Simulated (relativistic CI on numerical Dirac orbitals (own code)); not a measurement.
**Electric-dipole lines of At XXV**

Calculated at this level of theory: Dirac-Coulomb-Breit CI, separate exchange-only KLI orbitals for each configuration, model QED, unscaled Slater integrals (own radial code, finite nucleus).

Configuration list (outside the closed core [Kr]): 4d¹⁰4f¹⁴5s, 4d¹⁰4f¹⁴5p, 4d¹⁰4f¹³5s², 4d¹⁰4f¹⁴5d, 4d¹⁰4f¹²5s5p², 4d¹⁰4f¹³5s5p, 4d¹⁰4f¹²5s²5p, 4d¹⁰4f¹³5p², 4d¹⁰4f¹⁴5f, 4d¹⁰4f¹²5s5d², 4d¹⁰4f¹⁴5g, 4d¹⁰4f¹²5s²5d, 4d¹⁰4f¹³5p5d, 4d¹⁰4f¹³5s5d, 4d¹⁰4f¹²5s5p5d, 4d¹⁰4f¹⁴6s, 4d¹⁰4f¹²5s²5f, 4d¹⁰4f¹²5s5f², 4d¹⁰4f¹³5d², 4d¹⁰4f¹³5p5f, 4d¹⁰4f¹⁴6p, 4d¹⁰4f¹³5s5f, 4d⁹4f¹⁴5s², 4d¹⁰4f¹³5s6s, 4d¹⁰4f¹²5s5p5f, 4d⁹4f¹³5s²5p, 4d¹⁰4f¹²5s²5g, 4d¹⁰4f¹⁴6d, 4d¹⁰4f¹³5s6p, 4d⁹4f¹³5s5p², 4d¹⁰4f¹⁴6f, 4d⁹4f¹⁴5s5p, 4d¹⁰4f¹²5s5p5g, 4d¹⁰4f¹³5s5g, 4d¹⁰4f¹⁴7s, 4d¹⁰4f¹³5s6d. Levels of other configurations are missing.

| λ vac (Å) | Lower | Upper | A (s⁻¹) | gf | Branching (%) |
| --- | --- | --- | --- | --- | --- |
| 94.781 | 4d¹⁰4f¹³5s5p ⁴G5/2 [10] | 4d¹⁰4f¹³5s5d ⁴H°7/2 [133] | 3.10e+11 | 3.34e+00 | 72.1 |
| 95.466 | 4d¹⁰4f¹³5s5p ⁴G9/2 [8] | 4d¹⁰4f¹³5s5d ⁴F°9/2 [118] | 2.00e+11 | 2.74e+00 | 48.4 |
| 96.492 | 4d¹⁰4f¹³5s5p ²G7/2 [12] | 4d¹⁰4f¹³5s5d ²H°9/2 [144] | 3.71e+11 | 5.18e+00 | 91.1 |
| 96.590 | 4d¹⁰4f¹³5s5p ⁴G9/2 [8] | 4d¹⁰4f¹³5s5d ⁴H°11/2 [109] | 4.22e+11 | 7.09e+00 | 98.3 |
| 97.722 | 4d¹⁰4f¹⁴5p ²P°1/2 [2] | 4d¹⁰4f¹⁴5d ²D3/2 [31] | 3.94e+11 | 2.26e+00 | 91.9 |
| 121.42 | 4d¹⁰4f¹³5s² ²F°7/2 [3] | 4d¹⁰4f¹³5s5p ²F7/2 [26] | 2.61e+11 | 4.61e+00 | 99.2 |
| 121.46 | 4d¹⁰4f¹³5s² ²F°5/2 [4] | 4d¹⁰4f¹³5s5p ²F5/2 [29] | 2.63e+11 | 3.49e+00 | 99.3 |
| 123.36 | 4d¹⁰4f¹³5s² ²F°5/2 [4] | 4d¹⁰4f¹³5s5p ²G7/2 [28] | 2.41e+11 | 4.40e+00 | 98.8 |
| 123.48 | 4d¹⁰4f¹³5s² ²F°7/2 [3] | 4d¹⁰4f¹³5s5p ²G9/2 [25] | 2.36e+11 | 5.40e+00 | 100.0 |
| 124.00 | 4d¹⁰4f¹³5s² ²F°7/2 [3] | 4d¹⁰4f¹³5s5p ²D5/2 [24] | 2.06e+11 | 2.85e+00 | 99.4 |
| 124.82 | 4d¹⁰4f¹³5s² ²F°5/2 [4] | 4d¹⁰4f¹³5s5p ²D3/2 [27] | 2.23e+11 | 2.08e+00 | 95.0 |
| 124.86 | 4d¹⁰4f¹³5s5p ⁴D7/2 [6] | 4d¹⁰4f¹³5p² ⁴F°9/2 [57] | 1.21e+11 | 2.83e+00 | 63.7 |
| 125.67 | 4d¹⁰4f¹³5s5p ²F7/2 [26] | 4d¹⁰4f¹³5p² ²F°7/2 [186] | 3.69e+11 | 6.98e+00 | 83.4 |
| 126.72 | 4d¹⁰4f¹³5s5p ²G7/2 [28] | 4d¹⁰4f¹³5s5d ²H°9/2 [190] | 4.09e+11 | 9.85e+00 | 85.1 |
| 126.99 | 4d¹⁰4f¹³5s5p ²G9/2 [25] | 4d¹⁰4f¹³5s5d ²H°11/2 [182] | 4.00e+11 | 1.16e+01 | 83.8 |
| 127.59 | 4d¹⁰4f¹³5s5p ⁴F7/2 [17] | 4d¹⁰4f¹³5s5d ²G°9/2 [154] | 1.77e+11 | 4.32e+00 | 75.4 |
| 127.97 | 4d¹⁰4f¹³5s5p ²G9/2 [21] | 4d¹⁰4f¹³5s5d ²H°11/2 [171] | 2.20e+11 | 6.48e+00 | 97.3 |
| 128.11 | 4d¹⁰4f¹³5s5p ⁴G11/2 [14] | 4d¹⁰4f¹³5s5d ⁴H°13/2 [138] | 2.23e+11 | 7.67e+00 | 100.0 |
| 128.63 | 4d¹⁰4f¹⁴5s ²S1/2 [1] | 4d¹⁰4f¹⁴5p ²P°3/2 [5] | 1.59e+11 | 1.58e+00 | 100.0 |
| 133.53 | 4d¹⁰4f¹⁴5p ²P°3/2 [5] | 4d¹⁰4f¹⁴5d ²D5/2 [33] | 2.17e+11 | 3.48e+00 | 99.3 |

Terms are leading LS components. Brackets give the number of a level in order of energy, since labels repeat. The list gives strong lines, with weight on those to low levels, without lines whose two gauges differ by over a factor of 2.5, among the lowest 400 of 9258 levels, so that lines to higher ones, which can be the strongest, are missing. Levels whose partners in the same complex of configurations lie outside the list can be far off, and so can their lines. Rates are taken at the computed energies, electric ones in the length gauge.

At this charge transitions that keep the count of f electrons are usually good to a few per cent. Levels that differ in their count of f electrons can be misplaced by several ten thousand cm⁻¹, since the correlation energy of f electrons is missing or only estimated; rates across such gaps can be off by orders of magnitude.

LS names give the leading component of a level, which can be under half, so a name can repeat, a term be missing and a line seem to break the LS rules.

The run behind this needed 17 s on one thread (processor not recorded).
